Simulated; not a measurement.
Reactions of CH7FOSi2, SMILES `FCO[SiH2][SiH3]`.

Gas-phase electronic energies from the program, PBE0-D4/def2-TZVP geometries. CCSD(T)/CBS adds triple-zeta CCSD(T) − MP2 to the extrapolated MP2 energy (def2 sets, frozen cores). Functionals use def2-TZVPP. B3LYP here is the variant with VWN-RPA as its local correlation; programs differ in this. For Ga outer-core shells are correlated without core-valence functions, which leaves a few kJ/mol of doubt a bond. Scalar relativity is left out up to krypton. Each species was taken in one conformer, which may not be the lowest.

```json
{"reaction": "`FCO[SiH2][SiH3]` + `CS[SiH2]O` → `CS[SiH2]O[SiH3]` + `FCO[SiH3]`", "CCSD(T)/CBS(def2) (kcal/mol)": "-26.2"}
{"reaction": "`FCO[SiH2][SiH3]` + `S[SiH2]Cl` → `FCS[SiH2]Cl` + `O[SiH2][SiH3]`", "CCSD(T)/CBS(def2) (kcal/mol)": "?"}
{"reaction": "`FCO[SiH2][SiH3]` + `[NH2][GaH][SiH3]` → `[SiH3][NH][GaH][SiH3]` + `FCO[SiH3]`", "CCSD(T)/CBS(def2) (kcal/mol)": "?"}
{"reaction": "`FCO[SiH2][SiH3]` + `CCO` → `CCOCF` + `O[SiH2][SiH3]`", "CCSD(T)/CBS(def2) (kcal/mol)": "-4.5"}
{"reaction": "`FCO[SiH2][SiH3]` + `C1N[SiH2][SiH2]1` → `[SiH3][SiH]1NC[SiH2]1` + `FCO[SiH3]`", "CCSD(T)/CBS(def2) (kcal/mol)": "?"}
{"reaction": "`FCO[SiH2][SiH3]` + `CB(O)S` → `OB(S)[SiH2][SiH3]` + `COCF`", "CCSD(T)/CBS(def2) (kcal/mol)": "42.1"}
{"reaction": "`FCO[SiH2][SiH3]` + `O=C1C[SiH]1O` → `O[SiH2]OCF` + `O=C1C[SiH]1[SiH3]`", "CCSD(T)/CBS(def2) (kcal/mol)": "-9.8"}
{"reaction": "`FCO[SiH2][SiH3]` + `BC=C` → `C=CB[SiH2][SiH3]` + `OCF`", "CCSD(T)/CBS(def2) (kcal/mol)": "19.4"}
{"reaction": "`FCO[SiH2][SiH3]` + `C=CC` → `C=C(C)[SiH2][SiH3]` + `OCF`", "CCSD(T)/CBS(def2) (kcal/mol)": "18.1"}
{"reaction": "`FCO[SiH2][SiH3]` + `[F][Al]1[CH]=[CH]1` → `[F][Al]1[CH]=[C]1[SiH3]` + `FCO[SiH3]`", "CCSD(T)/CBS(def2) (kcal/mol)": "-4.3"}
```

(1) Fill in the missing values. (Estimate.)

Largest T1 diagnostic: 0.017, for `O=C1C[SiH]1[SiH3]`.

Results:

(1) The program gave: `FCO[SiH2][SiH3]` + `S[SiH2]Cl` → `FCS[SiH2]Cl` + `O[SiH2][SiH3]`: -0.9 kcal/mol; `FCO[SiH2][SiH3]` + `[NH2][GaH][SiH3]` → `[SiH3][NH][GaH][SiH3]` + `FCO[SiH3]`: -14.4 kcal/mol; `FCO[SiH2][SiH3]` + `C1N[SiH2][SiH2]1` → `[SiH3][SiH]1NC[SiH2]1` + `FCO[SiH3]`: -2.0 kcal/mol.

Wall times of runs on species here (6 to 15 atoms): PBE0-D4/def2-TZVPP single point (26 runs), 0.9 to 5.5 s each on 2 to 4 threads; PBE0-D4/def2-TZVP relaxation (26 runs), 6.5 s to 3.6 min each on 2 to 4 threads; PBE0-D4/def2-TZVP vibrational analysis (18 runs), 24 s to 4.9 min each on 2 to 4 threads; CCSD(T)/def2-TZVPP single point (26 runs), 2.4 s to 18 min each on 2 to 4 threads, plus one NVIDIA H100 GPU for one of the runs. They ran on various AMD EPYC, Arm Neoverse and Intel Xeon processors (where recorded). Some hosts and some GPUs were shared with other jobs. The program was a development build.
